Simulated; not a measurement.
Program: an electronic-structure code.

Input:

```yaml
crystal:
  periodic: [false, false, false]
  atoms:
    - { symbol: "N", position_ang: [-0.603368, 0.439966, -0.349458] }
    - { symbol: Sn, position_ang: [0.077361, -0.085449, 1.497188] }
    - { symbol: Br, position_ang: [1.946658, -1.649838, 0.635167] }
    - { symbol: H, position_ang: [-1.104978, 1.364076, -0.379734] }
    - { symbol: H, position_ang: [-0.081714, 0.375593, -1.249692] }
basis:
  gaussian: { orbitals: def2-SVP }
hamiltonian:
  xc: pbe
md:
  timestep: 0.5
  n_steps: 25
  ensemble: nve
  temperature: 100.0
  initial_velocities: maxwell_boltzmann
  seed: 963829
  masses: [{ species: H, mass: 3.016 }]
  temperature_schedule: [{ n_steps: 10, end_temperature: 100.0 }]
scf:
  lower_state_search: "off"
```

Launched with:

```bash
$ dft run input.yaml --threads 1 --pin off --max-ram 2048MiB --backend cpu --events-out ev --progress --plain --runs-dir out
```

**Question.** What happens when this is run?

**Answer.** The program refused the input.

```
Error: invalid value for `md.temperature_schedule`: only applies to ensemble: nvt_langevin, nvt_nose_hoover or npt_langevin, whose set-point it moves — drop it or switch ensemble
```

Timing: the PBE/def2-SVP dynamics run behind this (5 atoms in its input) lasted 0.03 s of wall time on one thread of Arm Neoverse V1. The host was shared, and the program was a development build.
